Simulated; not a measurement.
Ideal-gas functions of CH$_{3}$F$_{2}$GeN, SMILES `F[C@@H]1[NH][Ge@@H]1[F]` at 600 K and 1 bar, from a frequency run at PBE0-D4/def2-TZVP.

Molar mass 139.65 g/mol, point group C1 (symmetry number 1), electronic degeneracy 1, moments of inertia 85.739, 187.921, 235.481 u Å². Harmonic wavenumbers (cm⁻¹, unscaled): 109, 199, 263, 283, 461, 528, 628, 682, 698, 738, 983, 1088, 1171, 1184, 1345, 2208, 3108, 3603.

Use S(trans) = R[1.5 ln M + 2.5 ln T − 1.1517]; rotational temperatures θ = 24.2544 K / I; S(rot) = R[ln(√π/σ · √(T³/θAθBθC)) + 1.5]; for each mode x = 1.438777 ν̃/T, S = R[x/(eˣ − 1) − ln(1 − e⁻ˣ)] and H = RT x/(eˣ − 1); 1 cm⁻¹ = 0.0119627 kJ/mol; R = 8.31446 J/(mol·K).

Question: By hand: the entropy, in J/(mol·K).

Answer: Translation 185.0. Rotation: θ = 0.2829, 0.1291, 0.103 K, giving 120.2. Vibration, mode by mode: 19.49, 14.54, 12.28, 11.70, 7.89, 6.89, 5.65, 5.09, 4.94, 4.58, 2.88, 2.36, 2.02, 1.97, 1.45, 0.26, 0.04, 0.01, in all 104.0. Electronic 0.0. Sum 409.2 J/(mol·K).

Question: By hand: H − E and G − E in kJ/mol, counted from the electronic energy.

Answer: Zero-point energy ½ × 19279 × 0.0119627 = 115.3; thermal vibration 33.3; translation, rotation and pV give 4 RT = 20.0. H − E = 168.6 kJ/mol, and G − E = 168.6 − 600 × 409.2/1000 = -76.9 kJ/mol.

Vibration gives 25 % of the entropy, 19.5 J/(mol·K) of it from the mode under 150 cm⁻¹: soft modes count most, and the harmonic formula is weakest for them. The sum counts one conformer and one mirror image; others add a mixing term.

Wall times of runs on this molecule (8 atoms): PBE0-D4/def2-TZVP relaxation, 40 s; PBE0-D4/def2-TZVP vibrational analysis, 97 s. They ran on 4 threads of Arm Neoverse V2. The hosts were shared with other jobs. The program was a development build.
